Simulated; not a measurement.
All-electron atom: Rn IV in [Hg] 6p3 (the NIST ground configuration). All-electron calculation, Dirac Kohn-Sham, LB94 model potential, spin-unpolarised, spherical densities, finite nucleus; open shells fill j = l - 1/2 first; Fermi nuclear charge, rms radius 5.6915 fm. Program: a radial shooting solver on a logarithmic mesh with Libxc functionals.

Spin-orbit splittings of the eigenvalues, e(l+1/2) - e(l-1/2), with zeta = 2 splitting/(2l+1) and mean radii in bohr:

shell	occ.	splitting (eV)	zeta (eV)	<r> j=l-1/2	<r> j=l+1/2
2p	6	2771	1847	0.05090	0.06034
3p	6	626.0	417.3	0.1529	0.1700
3d	10	131.3	52.51	0.1472	0.1523
4p	6	156.3	104.2	0.3563	0.3917
4d	10	29.20	11.68	0.3923	0.4033
4f	14	7.131	2.037	0.4029	0.4087
5p	6	33.57	22.38	0.8068	0.8925
5d	10	4.552	1.821	1.047	1.081
6p	3	5.120	3.413	1.988	2.205

Time and hardware: the run behind this took 0.2 s (wall time) on one thread (processor not recorded).
